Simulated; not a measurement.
CH₅AlOSi, SMILES `[AlH2][CH]1O[SiH2]1` from Hartree–Fock to CCSD(T)

Cartesian coordinates in Å:
```
Al -0.737 1.207 -1.048
C -0.051 0.438 0.591
O 1.417 0.159 0.703
Si 0.598 -1.269 0.557
H 0.163 1.180 -2.352
H -2.234 1.734 -1.059
H -0.474 0.706 1.562
H 0.780 -2.019 -0.705
H 0.537 -2.137 1.751
```

Total charge 0; spin multiplicity 1. The structure was optimised at the PBE0-D4/def2-TZVP level. Frozen core, restricted reference. CBS rows extrapolate triple and quadruple zeta; past MP2 they add the triple-zeta difference.

```
     basis     HF (Eh)  MP2 corr.  CCSD corr.       (T)  CCSD(T) total
  def2-SVP  -646.17634   -0.48287    -0.52471  -0.01611     -646.71716
def2-TZVPP  -646.51191   -0.60387    -0.63986  -0.02635     -647.17812
def2-QZVPP  -646.53399   -0.64833           –         –              –
 CBS(def2)  -646.53703   -0.68127    -0.71726     as TZ     -647.28064
```

Wall-clock times of runs on this molecule (9 atoms): PBE0-D4/def2-SVP single point, 1.4 s; PBE0-D4/def2-TZVP vibrational analysis, 2.5 min. They ran on 2 threads of Arm Neoverse V1. The hosts were shared with other jobs. The program was a development build.
